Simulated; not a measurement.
Abstraction of Cl: C4H9Cl + BF2 → C4H9 + BClF2

Gas-phase species: C4H9Cl (2-chlorobutane) `CCC(C)Cl`, singlet; BF2 `F[B]F`, doublet; C4H9 (2-butyl radical) `C[CH]CC`, doublet; BClF2 (chlorodifluoroborane) `FB(F)Cl`, singlet. A radical takes Cl: the energy is the difference in strength between the C–Cl bond broken and the B–Cl bond made.

Shapes, held fixed at every level: PBE0-D4/def2-TZVP. Flexible molecules stand in one conformer, not always the lowest. Programs: an electronic-structure code. The zero-point and thermal change to 298 K, harmonic and unscaled (PBE0-D4/def2-TZVP), is -6.0 kJ/mol.

```csv
level,kind,ΔH(298 K) (kJ/mol),less CCSD(T)/CBS estimate
HF/def2-TZVPP,Hartree–Fock,-174.7,-23.9
B3LYP-D4/def2-TZVPP,global hybrid,-160.0,-9.2
PBE0-D4/def2-TZVPP,global hybrid,-157.5,-6.7
r2SCAN0-D4/def2-TZVPP,global hybrid,-166.0,-15.2
B2PLYP/def2-TZVPP,double hybrid,-160.2,-9.4
CCSD(T)/def2-TZVPP,coupled cluster or CI,-154.7,-3.9
CCSD(T)/CBS estimate,coupled cluster or CI,-150.8,0.0
```

The highest level, CCSD(T)/CBS estimate, gives ΔH(298 K) = -150.8 kJ/mol; the levels span -174.7 to -150.8. The column of differences is taken from that level and isn't an error. No measured value is set beside it here. Open shells run unrestricted. The CBS estimate extrapolates MP2 from def2-TZVPP and def2-QZVPP and adds CCSD(T) − MP2 in the triple-zeta set, cores frozen. CCSD(T)/CBS estimate lies outside the range of the other correlated levels here, so it shouldn't be taken on trust.

Run times: 28 timed runs behind this (inputs of 3 to 14 atoms) needed 0.85 s to 24 min of wall time each (median 5.8 s), on 2 to 4 threads of Arm Neoverse V1 or Arm Neoverse V2 (where recorded). For example: PBE0-D4/def2-TZVPP single point (4 runs), 0.85 to 4.7 s each; CCSD(T)/def2-TZVPP single point (4 runs), 5.5 s to 24 min each. Each time covers all that its run computed. Some hosts were shared with other jobs. The program was a development build.
